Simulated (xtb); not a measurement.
xtb was given this input:
```
$ xtb mol.xyz --gfn 1 --uhf 1 --gbsa water --json

# file mol.xyz
20

C     -1.43929946    -0.60210120    -1.25874826
C     -1.11452609     0.20299093    -0.00210525
C     -1.97587689     1.47610705     0.02691534
C     -1.42085974    -0.63418313     1.25117763
N      0.26488671     0.60490912    -0.02862849
Si     1.65063037    -0.40958775    -0.38545330
N      2.72299624    -0.15477223     0.86701315
H     -1.14453952    -0.04278405    -2.14260525
H     -0.90836043    -1.54938180    -1.25735933
H     -2.50650997    -0.80396194    -1.30865345
H     -3.03191333     1.21875563     0.02313012
H     -1.76524936     2.05933086     0.92126911
H     -1.76120123     2.08994003    -0.84471760
H     -0.80785869    -1.53149875     1.25260894
H     -2.47017268    -0.91815535     1.27051360
H     -1.19386753    -0.06451951     2.14963564
H      0.45383763     1.28877014     0.69041255
H      1.23426674    -1.81697012    -0.24123353
H      1.90490639    -0.13726150    -1.80647459
H      3.67602941     0.13412487     0.71769085
```

### Question
What does this run give for the partial charges in atom order, dipole moment, total energy?

### Answer

```json
{
  "partial_charges_in_atom_order": "C1 -0.11, C2 0.17, C3 -0.11, C4 -0.11, N5 -0.36, Si6 0.31, N7 -0.48, H8 0.04, H9 0.04, H10 0.04, H11 0.04, H12 0.04, H13 0.04, H14 0.04, H15 0.04, H16 0.04, H17 0.23, H18 -0.05, H19 -0.07, H20 0.23",
  "dipole_moment": "2.79 D",
  "total_energy": "-23.7406 Eh"
}
```
